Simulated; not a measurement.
Reactions of F2H5NO2Si2, SMILES `O[SiH](O)N[SiH](F)F`.

Program: an electronic-structure code. Geometries: PBE0-D4/def2-TZVP. ΔE: electronic, gas phase. CCSD(T)/CBS is the MP2 limit (def2-TZVPP, def2-QZVPP) plus CCSD(T) − MP2 in def2-TZVPP, frozen cores. This one scheme is used for every species. Functionals use def2-TZVPP. For Ga, Ge outer-core shells are correlated without core-valence functions, which leaves a few kJ/mol of doubt a bond. Scalar relativity is left out up to krypton. One conformer a species, not always the lowest.

| reaction | PBE0-D4 (kJ/mol) | ωB97M-V (kJ/mol) | ωB97X-V (kJ/mol) | CCSD(T)/CBS(def2) (kJ/mol) |
| --- | --- | --- | --- | --- |
| `O[SiH](O)N[SiH](F)F` + `[Cl][GaH][Cl]` → `O[SiH](O)N[SiH2]F` + `[F][Ga]([Cl])[Cl]` | 90 | 93 | 87 | 93 |
| `O[SiH](O)N[SiH](F)F` + `N[SiH](Cl)Cl` → `O[SiH](O)N[SiH](Cl)Cl` + `N[SiH](F)F` | -1 | 0 | 0 | -1 |
| `O[SiH](O)N[SiH](F)F` + `CC(=O)O` → `CC(=O)O[SiH](F)F` + `N[SiH](O)O` | -9 | -13 | -13 | -16 |
| `O[SiH](O)N[SiH](F)F` + `BN(C)[SiH3]` → `CN([SiH3])[SiH](O)O` + `BN[SiH](F)F` | 16 | 16 | 16 | 17 |
| `O[SiH](O)N[SiH](F)F` + `Cl[SiH2][NH][GeH3]` → `F[SiH](F)[NH][GeH3]` + `O[SiH](O)N[SiH2]Cl` | -1 | -1 | -1 | -1 |
| `O[SiH](O)N[SiH](F)F` + `C[C]1=[CH][GeH2]1` → `C[SiH](F)N[SiH](O)O` + `F[C]1=[CH][GeH2]1` | 194 | 198 | 196 | 213 |
| `O[SiH](O)N[SiH](F)F` + `OC[SiH2]F` → `OC[SiH](F)F` + `O[SiH](O)N[SiH2]F` | 5 | 5 | 5 | 5 |
| `O[SiH](O)N[SiH](F)F` + `C[SiH](F)C#N` → `N#C[SiH](F)F` + `C[SiH](F)N[SiH](O)O` | 19 | 18 | 18 | 17 |
| `O[SiH](O)N[SiH](F)F` + `C=C[SiH3]` → `O[SiH](O)/C=C/[SiH3]` + `N[SiH](F)F` | 73 | 78 | 77 | 77 |
| `O[SiH](O)N[SiH](F)F` + `C=C[SiH2][SiH2]F` → `O[SiH](O)N[Si](F)(F)F` + `C=C[SiH2][SiH3]` | -43 | -40 | -38 | -40 |

Largest T1 diagnostic: 0.015, for `CC(=O)O`.

Wall times of runs on species here (4 to 15 atoms): PBE0-D4/def2-TZVPP single point (28 runs), 1.1 to 29 s each on 2 to 4 threads, plus one NVIDIA H100 GPU for 9 of the runs; PBE0-D4/def2-TZVP vibrational analysis (18 runs), 30 s to 4.2 min each on 2 to 4 threads, plus one NVIDIA H100 GPU for 2 of the runs. They ran on various AMD EPYC, Arm Neoverse and Intel Xeon processors (where recorded). Some hosts and some GPUs were shared with other jobs. The program was a development build.
